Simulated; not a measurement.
Total energies of GaH2(NMe2) (C2H8GaN) from the program at PBE-D4/def2-TZVPD, gas phase (1 Eh = 27.2114 eV = 2625.5 kJ/mol). The reference geometry is relaxed at r2SCAN-D4/def2-SVP.

```xyz
12

Ga   -1.584    0.824   -0.654
H    -2.571   -0.115   -1.407
H    -1.719    2.347   -0.364
N    -0.065    0.033   -0.026
C     0.965    0.745    0.698
C     0.237   -1.370   -0.202
H     1.119    0.321    1.712
H     0.701    1.807    0.812
H     1.943    0.692    0.177
H    -0.568   -1.878   -0.755
H     1.182   -1.519   -0.763
H     0.359   -1.888    0.772
```

```tsv
state	geometry	energy (Eh)
charge 0 singlet	reference	-2060.20118
charge -1 doublet	reference	-2060.18148
free Ga atom (doublet)	–	-1924.51534
free H atom (doublet)	–	-0.49962
free N atom (quartet)	–	-54.53224
free C atom (triplet)	–	-37.79605
```

Q: Work out the vertical electron affinity, to the doublet.

A: E(charge 0 singlet) − E(charge -1 doublet) = -2060.20118 − (-2060.18148) = -0.01970 Eh = -0.54 eV; negative, so the extra electron isn't bound.

Q: What is the binding energy per atom against free atoms?

A: Atoms: 1 × (-1924.51534) + 8 × (-0.49962) + 1 × (-54.53224) + 2 × (-37.79605) = -2058.63664 Eh. Binding: -2058.63664 − (-2060.20118) = 1.56454 Eh = 42.57 eV, or 3.55 eV for each of 12 atoms (no zero-point energy, no counterpoise term).

At PBE-D4/def2-TZVPD the highest occupied level of the charge -1 doublet lies above zero (up to 2.78 eV). By energy differences it is unbound by 0.54 eV (vertical, against the charge 0 singlet, at PBE-D4/def2-TZVPD) and held by the finite basis.

Cost: of two timed runs behind this (PBE-D4/def2-TZVPD single point; inputs of 12 atoms), the shorter took 2 s of wall time and the longer 9.5 s, on 4 threads of Arm Neoverse V2. Launch command: `dft run in.yaml --threads 4 --pin off --events-out ev --progress --plain --max-ram 3916MiB`. The hosts were shared with other jobs. The program was a development build.
